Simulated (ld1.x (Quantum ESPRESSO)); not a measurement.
Building the TM potential for polonium (Po) (PBEsol, scalar-relativistic).

polonium (Po), norm-conserving Troullier–Martins (Kleinman–Bylander form), made with ld1.x (Quantum ESPRESSO) 7.5 (PBEsol, scalar-relativistic). Core [Xe] 4f14, reference 5d10 6s2 6p4. Waves: 6s (bound): rc 1.45 bohr; 6p (bound): rc 1.85 bohr; 5d (bound): rc 1.15 bohr. Local part: all-electron potential smoothed inside 0.85 bohr (lloc = -1). Core correction: a·sin(br)/r model core inside 0.90 bohr.

What the tests gave:

* Cutoffs needed: 100 Ry and 180 Ry (the cutoffs (Ry, on a coarse ladder) from which the occupation-weighted sum of valence levels, in a spherical-Bessel basis at the reference potential, stays within 10 and 1 mRy of its value at 400 Ry)
* Ghost test: ghost states, extra bound levels that the all-electron valence spectrum of the same l lacks: s at -470.7 eV, p at -337.3 eV, s at -82.7 eV; a true bound ghost makes a file unfit for plane-wave use (spherical-Bessel basis up to 400 Ry, 20 bohr box)
* Configuration tests: 2 of 7 tests not solved or not reliable; not counted: 5d10 6s2 6p1 (solver errors, printed error -2.7 eV); 5d9 6s2 6p4 (solver errors, printed error -2229 eV)

Generation and tests took about 3.6 s on one core of a shared server CPU.
